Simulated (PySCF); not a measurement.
The aim was a calculation of C2H8O3Sn, singlet, geometry from GFN2-xTB (such geometries of metal compounds can be far from the true shape) (all electrons, no relativity) with CASSCF(4,3)/STO-3G (PySCF).

Here is a job for PySCF.
```python
from pyscf import gto, scf, mcscf
import numpy

mol = gto.Mole()
mol.atom = '''
    C    -2.55665636    1.02964655    0.71948092
    C    -1.97099334   -0.14421946   -0.02814936
    Sn    0.21462066   -0.11211599   -0.07630026
    O     0.97251150    1.65294060   -0.51197512
    O     1.06517316   -0.59271113    1.63409447
    O     1.04148640   -1.32858976   -1.38808256
    H    -2.24611931    1.97358149    0.27852529
    H    -2.25453853    1.02159860    1.76358806
    H    -3.64427341    0.97168055    0.67712482
    H    -2.28126823   -0.15597148   -1.07072388
    H    -2.23752958   -1.09112076    0.43603208
    H     1.44704562    1.66440114   -1.34285324
    H     1.53551758    0.13387868    2.04215551
    H     1.48266237   -2.07792913   -0.98911969
'''
mol.basis = 'sto-3g'
mol.verbose = 4
mol.build()

mf = scf.RHF(mol)
mf.kernel()
mc = mcscf.CASSCF(mf, 4, 3)
mc.fix_spin_(ss=0.0)
mc.kernel()
occ = numpy.linalg.eigvalsh(mc.fcisolver.make_rdm1(mc.ci, mc.ncas, mc.nelecas))[::-1]
ss = mc.fcisolver.spin_square(mc.ci, mc.ncas, mc.nelecas)[0]
print('natural occupations', occ.round(4), ' <S^2>', round(ss, 4))
```

What the program printed (banner, timings and long lists left out):

```
initial guess = minao
damping factor = 0
level_shift factor = 0
DIIS = <class 'pyscf.scf.diis.CDIIS'>
diis_start_cycle = 1
diis_space = 8
diis_damp = 0
SCF conv_tol = 1e-09
SCF conv_tol_grad = None
SCF max_cycles = 50
direct_scf = True
direct_scf_tol = 1e-13
Set gradient conv threshold to 3.16228e-05
Initial guess from minao.
init E= -6247.64770973694
  HOMO = -0.524895999390352  LUMO = -0.226437201088795  gap/eV = 8.12148
cycle= 1 E= -6264.05891791636  delta_E= -16.4  |g|= 0.759  |ddm|= 4.39
  HOMO = -0.151045817410309  LUMO = 0.36051554742876  gap/eV = 13.92029
cycle= 2 E= -6264.30550578817  delta_E= -0.247  |g|= 0.19  |ddm|= 1.47
  HOMO = -0.276295259870448  LUMO = 0.350202622998013  gap/eV = 17.04788
cycle= 3 E= -6264.31947268365  delta_E= -0.014  |g|= 0.0433  |ddm|= 0.329
  HOMO = -0.297810059166488  LUMO = 0.331904606203352  gap/eV = 17.13541
cycle= 4 E= -6264.32065932303  delta_E= -0.00119  |g|= 0.0118  |ddm|= 0.108
  HOMO = -0.296842946336571  LUMO = 0.332854393970581  gap/eV = 17.13494
cycle= 5 E= -6264.32074225244  delta_E= -8.29e-05  |g|= 0.00304  |ddm|= 0.0273
  HOMO = -0.297159302265632  LUMO = 0.332899800379649  gap/eV = 17.14478
cycle= 6 E= -6264.32075009429  delta_E= -7.84e-06  |g|= 0.000851  |ddm|= 0.00934
  HOMO = -0.297181559388928  LUMO = 0.332954778968613  gap/eV = 17.14688
cycle= 7 E= -6264.3207507493  delta_E= -6.55e-07  |g|= 0.00014  |ddm|= 0.00312
  HOMO = -0.297165106259617  LUMO = 0.332939951383566  gap/eV = 17.14603
cycle= 8 E= -6264.32075077228  delta_E= -2.3e-08  |g|= 4.76e-05  |ddm|= 0.000545
  HOMO = -0.297159415283292  LUMO = 0.332941540239768  gap/eV = 17.14592
cycle= 9 E= -6264.32075077511  delta_E= -2.82e-09  |g|= 9.53e-06  |ddm|= 0.000221
  HOMO = -0.297157559848116  LUMO = 0.332943047821932  gap/eV = 17.14591
cycle= 10 E= -6264.32075077521  delta_E= -9.91e-11  |g|= 2.01e-06  |ddm|= 3.95e-05
  HOMO = -0.297157702086541  LUMO = 0.332942922845285  gap/eV = 17.14591
Extra cycle  E= -6264.32075077522  delta_E= -1.36e-11  |g|= 8.28e-07  |ddm|= 4.66e-06
converged SCF energy = -6264.32075077522
Traceback (most recent call last):
  File "input.py", line 29, in <module>
  File "site-packages/pyscf/mcscf/mc1step.py", line 870, in kernel
  File "site-packages/pyscf/mcscf/casci.py", line 875, in check_sanity
  File "site-packages/pyscf/mcscf/casci.py", line 825, in ncore
AssertionError
```

Question: Find the mistake and give the fix.

Answer: The numbers of orbitals and electrons are swapped; PySCF takes orbitals first. The run stops with an error: `AssertionError`. Mend: CASSCF(mf, 3, 4).
```diff
 mf.kernel()
-mc = mcscf.CASSCF(mf, 4, 3)
+mc = mcscf.CASSCF(mf, 3, 4)
 mc.fix_spin_(ss=0.0)
```
The mended run converges to -6264.33508 Eh.
